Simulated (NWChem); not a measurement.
System: C3H5BFN; SMILES CB1C=N[C@@H]1F

Input file for NWChem:

```
start job
memory heap 200 mb stack 700 mb global 900 mb
geometry units angstroms noautosym nocenter noautoz
  C      0.271894    -2.108861    -0.078775
  B     -0.278369    -0.710425     0.328043
  C     -1.543992     0.092988     0.025575
  N     -0.765351     1.048052    -0.404889
  C      0.425809     0.712876     0.402412
  F      1.601559     0.910495    -0.246826
  H      1.098275    -1.993200    -0.799332
  H     -0.478298    -2.797344    -0.491036
  H      0.720198    -2.579302     0.814636
  H     -2.613457     0.049024    -0.207769
  H      0.420789     1.304001     1.328955
end
basis spherical
  C library pcsseg-1
  B library pcsseg-1
  N library pcsseg-1
  F library pcsseg-1
  H library pcsseg-1
end
dft
  xc bhlyp
  iterations 150
end
property
  shielding
end
task dft property
```

Parts of the log:

```
             Northwest Computational Chemistry Package (NWChem) 7.3.0
             --------------------------------------------------------

                             Geometry "geometry" -> ""
                             -------------------------

 Output coordinates in angstroms (scale by  1.889725989 to convert to a.u.)

  No.       Tag          Charge          X              Y              Z
 ---- ---------------- ---------- -------------- -------------- --------------
    1 C                    6.0000     0.27189400    -2.10886100    -0.07877500
    2 B                    5.0000    -0.27836900    -0.71042500     0.32804300
    3 C                    6.0000    -1.54399200     0.09298800     0.02557500
    4 N                    7.0000    -0.76535100     1.04805200    -0.40488900
    5 C                    6.0000     0.42580900     0.71287600     0.40241200
    6 F                    9.0000     1.60155900     0.91049500    -0.24682600
    7 H                    1.0000     1.09827500    -1.99320000    -0.79933200
    8 H                    1.0000    -0.47829800    -2.79734400    -0.49103600
    9 H                    1.0000     0.72019800    -2.57930200     0.81463600
   10 H                    1.0000    -2.61345700     0.04902400    -0.20776900
   11 H                    1.0000     0.42078900     1.30400100     1.32895500

 Effective nuclear repulsion energy (a.u.)     208.4199586498

                              NWChem Property Module
                              ----------------------

  itol2e modified to match energy
  convergence criterion.

                                 NWChem DFT Module
                                 -----------------

 Summary of "ao basis" -> "ao basis" (spherical)
 ------------------------------------------------------------------------------
       Tag                 Description            Shells   Functions and Types
 ---------------- ------------------------------  ------  ---------------------
 C                          pcsseg-1                 7       17   3s3p1d
 B                          pcsseg-1                 7       17   3s3p1d
 N                          pcsseg-1                 7       17   3s3p1d
 F                          pcsseg-1                 7       17   3s3p1d
 H                          pcsseg-1                 3        5   2s1p

  itol2e modified to match energy
  convergence criterion.

            General Information
            -------------------
          SCF calculation type: DFT
          Wavefunction type:  closed shell.
          No. of atoms     :    11
          No. of electrons :    44
           Alpha electrons :    22
            Beta electrons :    22
          Charge           :     0
          Spin multiplicity:     1
          Use of symmetry is: off; symmetry adaption is: off
          Maximum number of iterations: 150
          AO basis - number of functions:   127
                     number of shells:    57
          Convergence on energy requested:  1.00D-07
          Convergence on density requested:  1.00D-05
          Convergence on gradient requested:  5.00D-04

              XC Information
              --------------
                        BHLYP Method XC Functional
                     Hartree-Fock (Exact) Exchange  0.500
                        Slater Exchange Functional  0.500 local
                    Becke 1988 Exchange Functional  0.500 non-local
              Lee-Yang-Parr Correlation Functional  1.000

             Grid Information
             ----------------
          Grid used for XC integration:  fine
          Radial quadrature: Mura-Knowles
          Angular quadrature: Lebedev.
          Tag              B.-S. Rad. Rad. Pts. Rad. Cut. Ang. Pts.
          ---              ---------- --------- --------- ---------
          C                   0.70       70          11.0       590
          B                   0.85       70           9.0       590
          N                   0.65       70          11.0       590
          F                   0.50       70          11.0       590
          H                   0.35       60          12.0       590
          Grid pruning is: on
          Number of quadrature shells:   720
          Spatial weights used:  Erf1

      Superposition of Atomic Density Guess
      -------------------------------------

 Sum of atomic energies:        -293.62805193

      Non-variational initial energy
      ------------------------------

 Total energy =    -296.925993
 1-e energy   =    -812.459953
 2-e energy   =     307.114001
 HOMO         =      -0.277812
 LUMO         =      -0.061525

   convergence    iter        energy       DeltaE   RMS-Dens  Diis-err
 ---------------- ----- ----------------- --------- --------- ---------
 d= 0,ls=0.0,diis     1   -296.4363310872 -5.05D+02  5.44D-03  6.67D-01
 d= 0,ls=0.0,diis     2   -296.4851013336 -4.88D-02  2.55D-03  3.88D-01
 d= 0,ls=0.0,diis     3   -296.5166151831 -3.15D-02  7.59D-04  3.65D-02
 d= 0,ls=0.0,diis     4   -296.5194875775 -2.87D-03  3.51D-04  3.52D-03
 d= 0,ls=0.0,diis     5   -296.5198444198 -3.57D-04  9.59D-05  4.62D-04
  Resetting Diis
 d= 0,ls=0.0,diis     6   -296.5198984872 -5.41D-05  2.86D-05  3.59D-05
 d= 0,ls=0.0,diis     7   -296.5199025823 -4.10D-06  1.57D-05  1.70D-06
 d= 0,ls=0.0,diis     8   -296.5199028488 -2.67D-07  6.07D-06  1.51D-06
 d= 0,ls=0.0,diis     9   -296.5199030345 -1.86D-07  3.19D-06  1.63D-07
 d= 0,ls=0.0,diis    10   -296.5199030667 -3.21D-08  1.81D-06  3.55D-08

         Total DFT energy =     -296.519903066664
      One electron energy =     -816.830066672103
           Coulomb energy =      351.314214821524
    Exchange-Corr. energy =      -39.424009865866
 Nuclear repulsion energy =      208.419958649782

 Numeric. integr. density =       43.999998728018

                       DFT Final Molecular Orbital Analysis
                       ------------------------------------

[...]

          -----------------------------------------
          Chemical Shielding Tensors (GIAO, in ppm)
          -----------------------------------------

                                NWChem CPHF Module
                                ------------------

  scftype          =     RHF
  nclosed          =       22
  nopen            =        0
  variables        =     2310
  # of vectors     =        3
  tolerance        = 0.10D-03
  level shift      = 0.00D+00
  max iterations   =       50
  max subspace     =       30

 SCF residual:    6.3857505896063981E-005

Iterative solution of linear equations
  No. of variables     2310
  No. of equations        3
  Maximum subspace       30
        Iterations       50
       Convergence  1.0D-04

   iter   nsub   residual    time
   ----  ------  --------  ---------
     1      3    9.30D-01     187.2
     2      6    3.33D-01     205.5
     3      9    6.68D-02     223.9
     4     12    7.08D-03     238.6
     5     15    6.79D-04     252.4
     6     18    4.97D-05     269.8

      Atom:    1  C
        Diamagnetic
    248.9849     -2.3141     -0.3544
     -2.3141    257.4907      1.7263
     -0.3544      1.7263    248.0651

        Paramagnetic
    -75.8248      2.2089     -4.7808
      2.2089    -66.6095     -4.3495
     -4.7808     -4.3495    -52.1800

        Total Shielding Tensor
    173.1601     -0.1052     -5.1353
     -0.1052    190.8812     -2.6232
     -5.1353     -2.6232    195.8852

           isotropic =     186.6422
          anisotropy =      16.9062

          Principal Components and Axis System
                 1           2           3
              197.9130    189.9831    172.0304

      1        -0.1896     -0.1054      0.9762
      2        -0.3407      0.9395      0.0352
      3         0.9209      0.3259      0.2140

      Atom:    2  B
        Diamagnetic
    189.9671     -4.1002      1.5312
     -4.1002    198.6518      0.3962
      1.5312      0.3962    173.9510

        Paramagnetic
   -154.9143    -13.3811    -28.5781
    -13.3811   -138.8841     10.8897
    -28.5781     10.8897    -52.6950

        Total Shielding Tensor
     35.0528    -17.4813    -27.0469
    -17.4813     59.7677     11.2859
    -27.0469     11.2859    121.2560

           isotropic =      72.0255
          anisotropy =      90.7183

          Principal Components and Axis System
                 1           2           3
              132.5044     61.5767     21.9954

      1        -0.2969     -0.2895      0.9100
      2         0.2157      0.9080      0.3593
      3         0.9302     -0.3029      0.2071

      Atom:    3  C
        Diamagnetic
    259.4677      3.6635     -0.4296
      3.6635    257.5168     -7.8820
     -0.4296     -7.8820    241.7569

        Paramagnetic
   -423.4997    -50.5378    -75.2946
    -50.5378   -280.9912     72.6466
    -75.2946     72.6466   -155.4465

        Total Shielding Tensor
   -164.0319    -46.8743    -75.7242
    -46.8743    -23.4743     64.7647
    -75.7242     64.7647     86.3104

           isotropic =     -33.7319
          anisotropy =    -234.9383

          Principal Components and Axis System
                 1           2           3
             -190.3575    141.9147    -52.7530

      1         0.9582     -0.2781     -0.0677
      2         0.1841      0.4176      0.8898
      3         0.2192      0.8651     -0.4513

      Atom:    4  N
        Diamagnetic
    340.9325      6.9745      1.8836
      6.9745    320.2559      0.8602
      1.8836      0.8602    315.6446

        Paramagnetic
   -907.6686   -200.0712   -275.7622
   -200.0712   -449.9693    150.2970
   -275.7622    150.2970   -275.4678

        Total Shielding Tensor
   -566.7361   -193.0968   -273.8787
   -193.0968   -129.7134    151.1572
   -273.8787    151.1572     40.1767

           isotropic =    -218.7576
          anisotropy =    -725.6678

          Principal Components and Axis System
                 1           2           3
             -702.5361    263.2267   -216.9634

      1         0.9266     -0.3738     -0.0421
      2         0.2348      0.4873      0.8411
      3         0.2939      0.7892     -0.5393

      Atom:    5  C
        Diamagnetic
    253.9024      0.8784     -1.1640
      0.8784    238.1174     -3.9150
     -1.1640     -3.9150    237.6061

        Paramagnetic
   -153.1877     -6.7342    -12.1130
     -6.7342   -165.1518     -0.5659
    -12.1130     -0.5659   -157.7870

        Total Shielding Tensor
    100.7147     -5.8558    -13.2770
     -5.8558     72.9656     -4.4809
    -13.2770     -4.4809     79.8191

           isotropic =      84.4998
          anisotropy =      34.4872

          Principal Components and Axis System
                 1           2           3
              107.4913     79.5712     66.4369

      1         0.9033      0.2434      0.3533
      2        -0.0990     -0.6829      0.7237
      3        -0.4174      0.6887      0.5928

      Atom:    6  F
        Diamagnetic
    487.9909      2.8385    -10.0194
      2.8385    468.5677     -0.4837
    -10.0194     -0.4837    471.2427

        Paramagnetic
    -62.0452      0.8412     48.3451
      0.8412   -160.2812    -62.8142
     48.3451    -62.8142   -137.8248

        Total Shielding Tensor
    425.9457      3.6797     38.3257
      3.6797    308.2865    -63.2979
     38.3257    -63.2979    333.4179

           isotropic =     355.8834
          anisotropy =     130.4597

          Principal Components and Axis System
                 1           2           3
              442.8565    372.8553    251.9384

      1         0.8956     -0.4153     -0.1591
      2        -0.1690     -0.6488      0.7420
      3         0.4114      0.6376      0.6513

      Atom:    7  H
        Diamagnetic
     31.6466     -1.1189     -7.9253
     -1.1189     27.2174      0.8736
     -7.9253      0.8736     28.9388

        Paramagnetic
      0.7010      1.7909      2.6332
      1.7909      1.7309     -0.3180
      2.6332     -0.3180      2.3045

        Total Shielding Tensor
     32.3477      0.6720     -5.2921
      0.6720     28.9483      0.5556
     -5.2921      0.5556     31.2433

           isotropic =      30.8464
          anisotropy =       9.4078

          Principal Components and Axis System
                 1           2           3
               37.1183     29.2175     26.2035

      1         0.7437      0.1894      0.6412
      2         0.0157      0.9538     -0.3000
      3        -0.6684      0.2331      0.7063

      Atom:    8  H
        Diamagnetic
     29.5890      5.7336      3.6186
      5.7336     34.2384      4.4311
      3.6186      4.4311     25.3242

        Paramagnetic
      2.0410     -2.1433     -1.0267
     -2.1433     -1.7860     -1.4696
     -1.0267     -1.4696      2.7708

        Total Shielding Tensor
     31.6300      3.5904      2.5920
      3.5904     32.4525      2.9615
      2.5920      2.9615     28.0950

           isotropic =      30.7258
          anisotropy =       9.9090

          Principal Components and Axis System
                 1           2           3
               37.3318     28.4279     26.4177

      1         0.6112      0.7516     -0.2482
      2         0.6876     -0.6595     -0.3037
      3         0.3920     -0.0150      0.9199

      Atom:    9  H
        Diamagnetic
     26.0428     -4.1946      4.9015
     -4.1946     30.4081     -6.0993
      4.9015     -6.0993     31.4876

        Paramagnetic
      3.0239      2.6494     -1.6896
      2.6494      0.1972      2.4452
     -1.6896      2.4452      1.0830

        Total Shielding Tensor
     29.0666     -1.5452      3.2119
     -1.5452     30.6053     -3.6541
      3.2119     -3.6541     32.5706

           isotropic =      30.7475
          anisotropy =       9.2757

          Principal Components and Axis System
                 1           2           3
               36.9313     28.3348     26.9765

      1         0.4078      0.5655      0.7168
      2        -0.5293      0.7861     -0.3190
      3         0.7440      0.2493     -0.6200

      Atom:   10  H
        Diamagnetic
     41.2452      1.6680      2.6376
      1.6680     24.8166     -0.1639
      2.6376     -0.1639     23.4001

        Paramagnetic
    -23.6410     -4.2997     -5.0963
     -4.2997     -0.4560     -0.5106
     -5.0963     -0.5106     -0.5750

        Total Shielding Tensor
     17.6042     -2.6317     -2.4587
     -2.6317     24.3606     -0.6746
     -2.4587     -0.6746     22.8251

           isotropic =      21.5967
          anisotropy =       5.5249

          Principal Components and Axis System
                 1           2           3
               25.2799     23.7293     15.7807

      1        -0.3497     -0.2885      0.8913
      2         0.9321     -0.2028      0.3001
      3         0.0942      0.9358      0.3398

      Atom:   11  H
        Diamagnetic
     25.0958      1.0908      0.3293
      1.0908     24.6921      7.6278
      0.3293      7.6278     34.1367

        Paramagnetic
      0.4145     -1.4662     -3.2597
     -1.4662     -0.5098     -4.3790
     -3.2597     -4.3790     -5.7374

        Total Shielding Tensor
     25.5102     -0.3755     -2.9305
     -0.3755     24.1823      3.2488
     -2.9305      3.2488     28.3993

           isotropic =      26.0306
          anisotropy =       8.1522

          Principal Components and Axis System
                 1           2           3
               31.4654     24.6473     21.9791

[...]
```

Level: BHandHLYP/pcSseg-1, GIAO. Structure relaxed at the PBE0/def2-SVP level. The printed shielding anisotropy is the first printed principal value minus the mean of the other two.
